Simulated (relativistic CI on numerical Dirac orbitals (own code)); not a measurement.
**Sensitivity of the levels of Ac28+ to α and to the nuclear radius**

Computed by Dirac-Coulomb-Breit CI, separate exchange-only KLI orbitals for each configuration, derivatives by finite differences, unscaled Slater integrals, QED left out (own radial code, finite nucleus).

Configurations in the expansion (outside the closed core [Kr] 4d10): 4f14 5s, 4f14 5p, 4f13 5s2, 4f14 5d, 4f12 5s 5p2, 4f13 5s 5p, 4f14 5f, 4f13 5p2. Levels of other configurations are missing.

With x = (α/α₀)² − 1 an excitation energy changes as ω = ω₀ + qx; K = 2q/ω₀ is the relative enhancement. Terms are leading LS components, so labels can repeat. The field-shift factor is F = δν/δ⟨r²⟩ for the transition from the lowest level.

Lowest level 4f14 5s 2S_1/2.

```csv
Level,ω₀ (cm⁻¹),q (cm⁻¹),F (GHz/fm²)
4f14 5p 2P°_1/2,506111,111500,-2260
4f13 5s2 2F°_7/2,911282,-1.056e+06,2610
4f14 5p 2P°_3/2,972773,747100,-2500
4f13 5s2 2F°_5/2,984071,-989400,2610
4f13 5s 5p 4D_7/2,1356299,-955500,362
4f13 5s 5p 2G_7/2,1393663,-938000,348
4f13 5s 5p 4G_9/2,1395446,-943900,354
4f13 5s 5p 2D_5/2,1399290,-942100,349
4f13 5s 5p 4G_5/2,1431326,-889200,368
4f13 5s 5p 2G_7/2,1470310,-876500,355
4f13 5s 5p 2D_5/2,1470503,-870000,355
4f13 5s 5p 4F_3/2,1475506,-873700,358
4f14 5d 2D_3/2,1758121,780700,-2480
4f13 5s 5p 4G_11/2,1824209,-303900,98
4f13 5s 5p 2D_3/2,1835184,-298400,91.1
4f13 5s 5p 4D_5/2,1838650,53260,-123
4f14 5d 2D_5/2,1844289,502100,-2230
4f13 5s 5p 2F_7/2,1845285,-302500,95.4
4f13 5s 5p 4F_9/2,1846009,-302300,95.7
4f13 5s 5p 4D_1/2,1887397,-236500,105
4f13 5s 5p 4D_3/2,1901870,-237800,103
4f13 5s 5p 2G_9/2,1906207,-241600,104
4f13 5s 5p 4F_5/2,1914543,-246100,98
```

At this charge energies of transitions that change n are usually good to better than 1 %, and those within a shell (Δn = 0) to a few per cent.

**Question.** Which transition from the lowest level has the largest |K|?

**Answer.** 4f13 5s2 2F°_7/2 at 911282 cm⁻¹, K = -2.32.
